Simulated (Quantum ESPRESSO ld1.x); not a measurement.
ld1.x (Quantum ESPRESSO 7.5) input

```
 &input
    atom='Md',
    iswitch=1,
    rel=1,
    lsd=1,
    dft='PZ',
    config='[Rn] 5f12 6d2',
    verbosity='high',
    prefix='ld1',
    max_out_wfc=37,
    file_charge='ld1.rho',
 /
```

Command: `OMP_NUM_THREADS=1 ld1.x < ld1.in > ld1.out`

Standard output:

```
     Program LD1 v.7.5 starts

     --------------------------- All-electron run ----------------------------

     scalar relativistic calculation

     atomic number is101.00
     dft =PZ   lsd =1 sic =0 latt =0  beta=0.20 tr2=1.0E-14
     Exchange-correlation= PZ
                           (   1   1   0   0   0   0   0)
     mesh =2153 r(mesh) =  99.57185 a.u. xmin = -8.00 dx = 0.00800
     1 Ry =  13.60569312 eV, c = 137.03599908

     n l     nl                  e(Ry)          e(Ha)          e(eV)
     1 0     1S 1( 1.00)  -10774.706277588   -5387.353138794-146597.3471033
     2 0     2S 1( 1.00)   -2091.209827504   -1045.604913752 -28452.3591688
     2 1     2P 1( 3.00)   -1668.528083102    -834.264041551 -22701.4810658
     3 0     3S 1( 1.00)    -543.648670283    -271.824335141  -7396.7169746
     3 1     3P 1( 3.00)    -428.957330892    -214.478665446  -5836.2618070
     4 0     4S 1( 1.00)    -146.173481597     -73.086740798  -1988.7915333
     4 1     4P 1( 3.00)    -108.922259022     -54.461129511  -1481.9628305
     3 2     3D 1( 5.00)    -344.547855633    -172.273927817  -4687.8123899
     5 0     5S 1( 1.00)     -34.386218230     -17.193109115   -467.8483329
     5 1     5P 1( 3.00)     -22.372240526     -11.186120263   -304.3898391
     4 2     4D 1( 5.00)     -76.783815144     -38.391907572  -1044.6970257
     6 0     6S 1( 1.00)      -5.357025055      -2.678512528    -72.8860390
     5 2     5D 1( 5.00)     -11.289161625      -5.644580812   -153.5968687
     4 3     4F 1( 7.00)     -44.468436386     -22.234218193   -605.0238991
     6 1     6P 1( 3.00)      -2.581838874      -1.290919437    -35.1277074
     5 3     5F 1( 7.00)      -1.228207696      -0.614103848    -16.7106170
     6 2     6D 1( 2.00)      -0.557754580      -0.278877290     -7.5886376
     1 0     1S 2( 1.00)  -10774.706454885   -5387.353227442-146597.3495155
     2 0     2S 2( 1.00)   -2091.206733946   -1045.603366973 -28452.3170788
     2 1     2P 2( 3.00)   -1668.525169267    -834.262584634 -22701.4414210
     3 0     3S 2( 1.00)    -543.626636513    -271.813318257  -7396.4171899
     3 1     3P 2( 3.00)    -428.934035209    -214.467017604  -5835.9448531
     4 0     4S 2( 1.00)    -146.156354591     -73.078177296  -1988.5585085
     4 1     4P 2( 3.00)    -108.906317681     -54.453158840  -1481.7459375
     3 2     3D 2( 5.00)    -344.528140410    -172.264070205  -4687.5441506
     5 0     5S 2( 1.00)     -34.319709301     -17.159854651   -466.9434328
     5 1     5P 2( 3.00)     -22.292134505     -11.146067253   -303.2999411
     4 2     4D 2( 5.00)     -76.766153382     -38.383076691  -1044.4567252
     6 0     6S 2( 1.00)      -5.267436599      -2.633718300    -71.6671259
     5 2     5D 2( 5.00)     -11.200251491      -5.600125746   -152.3871847
     4 3     4F 2( 7.00)     -44.444687269     -22.222343635   -604.7007759
     6 1     6P 2( 3.00)      -2.493526852      -1.246763426    -33.9261611
     5 3     5F 2( 5.00)      -1.134527264      -0.567263632    -15.4360298
     6 2     6D 2( 0.00)      -0.469695427      -0.234847713     -6.3905318

     final scf error:  5.3E-15 reached in  29 iterations

     Etot =  -71272.400496 Ry,  -35636.200248 Ha, -969710.409284 eV
     Total magnetization:    4.00 Bohr mag.

     Ekin =   88108.319006 Ry,   44054.159503 Ha, 1198774.749984 eV
     Encl = -184380.525001 Ry,  -92190.262500 Ha,-2508624.841015 eV
     Eh   =   26088.107859 Ry,   13044.053929 Ha,  354946.789687 eV
     Exc  =   -1088.302360 Ry,    -544.151180 Ha,  -14807.107941 eV

     normalization and overlap integrals

     s(1S/1S) =  1.000000  <r> =   0.0118  <r2> =    0.0002  r(max) =   0.0067
     s(1S/2S) = -0.069055
     s(1S/3S) = -0.029885
     s(1S/4S) = -0.015378
     s(1S/5S) = -0.008059
     s(1S/6S) = -0.003619
     s(2S/2S) =  1.000000  <r> =   0.0494  <r2> =    0.0029  r(max) =   0.0415
     s(2S/3S) = -0.020112
     s(2S/4S) = -0.009824
     s(2S/5S) = -0.005082
     s(2S/6S) = -0.002275
     s(2P/2P) =  1.000000  <r> =   0.0475  <r2> =    0.0028  r(max) =   0.0365
     s(2P/3P) = -0.014614
     s(2P/4P) = -0.006836
     s(2P/5P) = -0.003399
     s(2P/6P) = -0.001306
     s(3S/3S) =  1.000000  <r> =   0.1279  <r2> =    0.0188  r(max) =   0.1182
     s(3S/4S) = -0.007376
     s(3S/5S) = -0.003653
     s(3S/6S) = -0.001619
     s(3P/3P) =  1.000000  <r> =   0.1347  <r2> =    0.0211  r(max) =   0.1240
     s(3P/4P) = -0.005903
     s(3P/5P) = -0.002810
     s(3P/6P) = -0.001070
     s(4S/4S) =  1.000000  <r> =   0.2745  <r2> =    0.0850  r(max) =   0.2631
     s(4S/5S) = -0.002734
     s(4S/6S) = -0.001176
     s(4P/4P) =  1.000000  <r> =   0.3005  <r2> =    0.1025  r(max) =   0.2850
     s(4P/5P) = -0.002160
     s(4P/6P) = -0.000801
     s(3D/3D) =  1.000000  <r> =   0.1231  <r2> =    0.0177  r(max) =   0.1016
     s(3D/4D) = -0.004331
     s(3D/5D) = -0.001848
     s(3D/6D) = -0.000403
     s(5S/5S) =  1.000000  <r> =   0.5547  <r2> =    0.3441  r(max) =   0.5320
     s(5S/6S) = -0.000820
     s(5P/5P) =  1.000000  <r> =   0.6315  <r2> =    0.4477  r(max) =   0.5998
     s(5P/6P) = -0.000549
     s(4D/4D) =  1.000000  <r> =   0.3104  <r2> =    0.1107  r(max) =   0.2873
     s(4D/5D) = -0.001601
     s(4D/6D) = -0.000342
     s(6S/6S) =  1.000000  <r> =   1.2155  <r2> =    1.6524  r(max) =   1.1106
     s(5D/5D) =  1.000000  <r> =   0.7279  <r2> =    0.6017  r(max) =   0.6656
     s(5D/6D) = -0.000229
     s(4F/4F) =  1.000000  <r> =   0.2996  <r2> =    0.1041  r(max) =   0.2448
     s(4F/5F) = -0.000871
     s(6P/6P) =  1.000000  <r> =   1.5570  <r2> =    2.7388  r(max) =   1.3565
     s(5F/5F) =  1.000000  <r> =   1.0483  <r2> =    1.3479  r(max) =   0.8000
     s(6D/6D) =  1.000000  <r> =   2.7881  <r2> =    9.2057  r(max) =   2.1062
     s(1S/1S) =  1.000000  <r> =   0.0118  <r2> =    0.0002  r(max) =   0.0067
     s(1S/2S) = -0.069055
     s(1S/3S) = -0.029886
     s(1S/4S) = -0.015377
     s(1S/5S) = -0.008065
     s(1S/6S) = -0.003616
     s(2S/2S) =  1.000000  <r> =   0.0494  <r2> =    0.0029  r(max) =   0.0415
     s(2S/3S) = -0.020113
     s(2S/4S) = -0.009824
     s(2S/5S) = -0.005086
     s(2S/6S) = -0.002273
     s(2P/2P) =  1.000000  <r> =   0.0475  <r2> =    0.0028  r(max) =   0.0365
     s(2P/3P) = -0.014615
     s(2P/4P) = -0.006835
     s(2P/5P) = -0.003402
     s(2P/6P) = -0.001307
     s(3S/3S) =  1.000000  <r> =   0.1279  <r2> =    0.0188  r(max) =   0.1182
     s(3S/4S) = -0.007376
     s(3S/5S) = -0.003656
     s(3S/6S) = -0.001618
     s(3P/3P) =  1.000000  <r> =   0.1347  <r2> =    0.0211  r(max) =   0.1240
     s(3P/4P) = -0.005903
     s(3P/5P) = -0.002812
     s(3P/6P) = -0.001071
     s(4S/4S) =  1.000000  <r> =   0.2745  <r2> =    0.0850  r(max) =   0.2631
     s(4S/5S) = -0.002735
     s(4S/6S) = -0.001175
     s(4P/4P) =  1.000000  <r> =   0.3005  <r2> =    0.1025  r(max) =   0.2850
     s(4P/5P) = -0.002162
     s(4P/6P) = -0.000801
     s(3D/3D) =  1.000000  <r> =   0.1231  <r2> =    0.0177  r(max) =   0.1016
     s(3D/4D) = -0.004331
     s(3D/5D) = -0.001849
     s(3D/6D) = -0.000397
     s(5S/5S) =  1.000000  <r> =   0.5545  <r2> =    0.3437  r(max) =   0.5320
     s(5S/6S) = -0.000820
     s(5P/5P) =  1.000000  <r> =   0.6312  <r2> =    0.4472  r(max) =   0.5998
     s(5P/6P) = -0.000550
     s(4D/4D) =  1.000000  <r> =   0.3104  <r2> =    0.1107  r(max) =   0.2873
     s(4D/5D) = -0.001603
     s(4D/6D) = -0.000337
     s(6S/6S) =  1.000000  <r> =   1.2157  <r2> =    1.6526  r(max) =   1.1106
     s(5D/5D) =  1.000000  <r> =   0.7275  <r2> =    0.6011  r(max) =   0.6656
     s(5D/6D) = -0.000226
     s(4F/4F) =  1.000000  <r> =   0.2996  <r2> =    0.1041  r(max) =   0.2448
     s(4F/5F) = -0.000872
     s(6P/6P) =  1.000000  <r> =   1.5557  <r2> =    2.7334  r(max) =   1.3565
     s(5F/5F) =  1.000000  <r> =   1.0483  <r2> =    1.3482  r(max) =   0.8000
     s(6D/6D) =  1.000000  <r> =   2.8665  <r2> =    9.8589  r(max) =   2.1062

     ------------------------ End of All-electron run ------------------------
```

Run on one thread of a shared host, so times are rough (Intel(R) Xeon(R) Processor @ 2.60GHz): 0.99 s of CPU time, 1 s wall, 29 iterations on 2153 mesh points.
